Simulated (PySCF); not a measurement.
¹⁵N chemical shifts

One averaged value for each set of equivalent atoms, relativity neglected, no solvent model, one computed conformer. NMR shieldings at PBE0/pcSseg-1/GIAO; geometry from GFN2-xTB; PySCF 2.14.0 with density-fitted response routines.

Shieldings were converted by a linear fit to measured shifts: ¹⁵N (scatter 6.3 ppm rms vs CH3NO2, solution or neat liquid). Occasional misses reach two or three times the rms, and more in compound classes unlike the fitted ones.

Question: Give the ¹⁵N shifts of `C=CC[Si@@H](Cl)/N=C/C=N/C`, `N#CCC(=O)[SiH3]`, `N#Cc1cc(C2CC2)nnn1`, `CCc1[nH]ncp1`.

Answer: 
| compound | environment | δ (ppm) |
| --- | --- | --- |
| [CH2:1]=[CH:2][CH2:3][Si@@H:4]([Cl:5])/[N:6]=[CH:7]/[CH:8]=[N:9]/[CH3:10] | N9: imine nitrogen | 13.0 |
| [CH2:1]=[CH:2][CH2:3][Si@@H:4]([Cl:5])/[N:6]=[CH:7]/[CH:8]=[N:9]/[CH3:10] | N6: imine nitrogen | -11.5 |
| N#CCC(=O)[SiH3] | nitrile nitrogen | -103.6 |
| [N:1]#[C:2][c:3]1[cH:4][c:5]([CH:6]2[CH2:7][CH2:8]2)[n:9][n:10][n:11]1 | N10: pyridine-type ring nitrogen | 96.2 |
| [N:1]#[C:2][c:3]1[cH:4][c:5]([CH:6]2[CH2:7][CH2:8]2)[n:9][n:10][n:11]1 | N9: pyridine-type ring nitrogen | -0.2 |
| [N:1]#[C:2][c:3]1[cH:4][c:5]([CH:6]2[CH2:7][CH2:8]2)[n:9][n:10][n:11]1 | N11: pyridine-type ring nitrogen | -1.3 |
| [N:1]#[C:2][c:3]1[cH:4][c:5]([CH:6]2[CH2:7][CH2:8]2)[n:9][n:10][n:11]1 | N1: nitrile nitrogen | -88.0 |
| [CH3:1][CH2:2][c:3]1[nH:4][n:5][cH:6][p:7]1 | N5: pyridine-type nitrogen of an azole | -51.9 |
| [CH3:1][CH2:2][c:3]1[nH:4][n:5][cH:6][p:7]1 | N4: pyrrole-type ring nitrogen | -173.3 |

Question: Order these by ¹⁵N shift, lowest first.
A. CNC(=O)/C=C/C=O
B. C=C(/C=N/C)C(=O)O
C. C=CN(C)[SiH](P)P
D. COc1ncoc1C
E. C[C@@H]1OCO[C@H]1C#N
F. CCC[P@@](C)(=N)C(F)(F)F

Answer: F (-358.5 ppm, nitrogen bonded to P, H), C (-322.2 ppm, enamine nitrogen), A (-273.5 ppm, amide-type nitrogen), D (-133.7 ppm, pyridine-type nitrogen of an azole), E (-108.9 ppm, nitrile nitrogen), B (-40.2 ppm, imine nitrogen).

Timing: 10 timed runs behind this (PBE0/pcSseg-1 NMR shielding; inputs of 11 to 21 atoms) took 16 to 99 s of wall time each (median 34 s), on one thread of various Arm Neoverse and Intel Xeon processors (where recorded). Some hosts were shared with other jobs.
